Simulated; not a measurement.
## Reading a saddle point

A first-order saddle point of C$_{2}$H$_{9}$AlO, singlet, PBE0-D4/def2-TZVP, with one imaginary mode of 1259i cm⁻¹:

Al1  (-0.943, -0.281, 0.877)
O2  (0.532, 0.780, 0.462)
C3  (0.530, 1.868, -0.443)
H4  (-1.025, -0.701, 2.401)
H5  (-2.210, 0.175, 0.033)
H6  (0.618, -0.320, -0.010)
C7  (0.204, -1.712, -0.205)
H8  (1.558, 2.153, -0.671)
H9  (0.021, 2.720, 0.013)
H10  (0.011, 1.615, -1.375)
H11  (0.981, -2.264, 0.327)
H12  (-0.709, -2.326, -0.133)
H13  (0.432, -1.707, -1.275)
(Å)

Basis: def2-TZVPP and def2-QZVPP; cores frozen in the correlated methods. Extrapolation: Hartree–Fock as exp(−7.88 √X), correlation as X^−2.97.

(1) Which contacts change along the imaginary mode, and what lies on either side? (A judgement: the text doesn't fix the answer.)

(2) Which side is lower, and how far does the saddle lie above each? (To be estimated.)

No T1 diagnostic of these runs exceeds 0.012.

Results:

(1) Computed: The step is CH₅AlO ([CH3][O][AlH2]) + CH₄ → CH₅Al ([CH3][AlH2]) + CH₄O ([CH3][OH]) (still joined by a long Al–O bond), with the molecules in contact on both sides. Shortening one way: Al1–C7, O2–H6; lengthening the same way: Al1–O2, H6–C7.
```tsv
pair	one side (Å)	saddle (Å)	other side (Å)
Al1–C7	2.97	2.13	1.97
O2–H6	2.70	1.20	0.96
Al1–O2	1.69	1.86	2.00
H6–C7	1.09	1.47	3.06
```

(2) The calculation gives: The side with Al1–O2, H6–C7 short is lower by 13.91 kcal/mol; the saddle lies 33.78 kcal/mol above it and 19.87 kcal/mol above the other (CCSD(T) at an estimated basis limit (MP2 extrapolated from triple and quadruple zeta, plus CCSD(T) − MP2 in triple zeta); electronic energies).

Labels in which every atom is bracketed show which atoms are joined, not bond orders.

For scale, one of the runs: CCSD(T)/def2-TZVPP, 261 basis functions, launched by `dft run in.yaml --threads 4 --pin off --events-out ev --progress --plain --max-ram 9574MiB`. Time: 3.3 min of wall clock on 4 CPU threads of an Arm Neoverse N1; the host was shared. Peak host memory: 6.1 GiB.
